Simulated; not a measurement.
Reactions of `C[SiH](O)O[SiH](O)Cl`.

Calculated with an electronic-structure code (gas phase, PBE0-D4/def2-TZVP geometries, no zero-point term in ΔE). CBS: MP2 limit from def2 TZ/QZ plus the TZ coupled-cluster correction, frozen cores. This one scheme is used for every species. def2 core potentials past Kr. For Br, Ga, Ge, Sn outer-core shells are correlated without core-valence functions, which leaves a few kJ/mol of doubt a bond. Scalar relativity is left out up to krypton. One conformer a species, not always the lowest.

Q: Order these by ΔE at CCSD(T)/CBS, lowest first. (Estimate.)
A. `C[Si@@H](O)O[Si@H](O)Cl` + `N[SiH](O)O` → `O[SiH](O)N[SiH](O)Cl` + `C[SiH](O)O`
B. `C[Si@@H](O)O[Si@H](O)Cl` + HBr → `O[SiH](Cl)Br` + `C[SiH](O)O`
C. `C[Si@@H](O)O[Si@H](O)Cl` + CH₄ → `C[SiH2]O` + `CO[SiH](O)Cl`
D. `C[Si@@H](O)O[Si@H](O)Cl` + `O[SiH](F)[SiH](Cl)Cl` → `O[SiH](Cl)[SiH](Cl)Cl` + `C[Si@H](O)O[Si@@H](O)F`
E. `C[Si@@H](O)O[Si@H](O)Cl` + `[OH][GeH2][SiH](O)O` → `C[SiH](O)[GeH2][OH]` + `O[SiH](O)O[SiH](O)Cl`
F. `C[Si@@H](O)O[Si@H](O)Cl` + `C[O][GaH][OH]` → `O[SiH](O)O[SiH](O)Cl` + `C[O][GaH][CH3]`
G. `C[Si@@H](O)O[Si@H](O)Cl` + H–F → `C[Si@H](O)O[Si@@H](O)F` + HCl
H. `C[Si@@H](O)O[Si@H](O)Cl` + `[CH3][Sn]([F])([F])[F]` → `C[Si@H](O)O[Si@@H](O)F` + `[CH3][Sn]([F])([F])[Cl]`

A: H (-85.5 kJ/mol), G (-49.2 kJ/mol), F (-40.1 kJ/mol), D (-10.9 kJ/mol), E (+2.8 kJ/mol), B (+39.9 kJ/mol), A (+52.7 kJ/mol), C (+246.5 kJ/mol).

Largest T1 diagnostic: 0.015, for `C[O][GaH][OH]`.

Wall times of runs on species here (2 to 14 atoms): PBE0-D4/def2-TZVP relaxation (21 runs), 0.65 s to 2.8 min each on 2 to 4 threads, plus one NVIDIA H100 GPU for 10 of the runs; PBE0-D4/def2-TZVP vibrational analysis (11 runs), 1.2 s to 2.4 min each on 2 to 4 threads, plus one NVIDIA H100 GPU for one of the runs. They ran on AMD EPYC 7R13 or Arm Neoverse V1 (where recorded). Some hosts and some GPUs were shared, so the times are rough. The program was a development build.
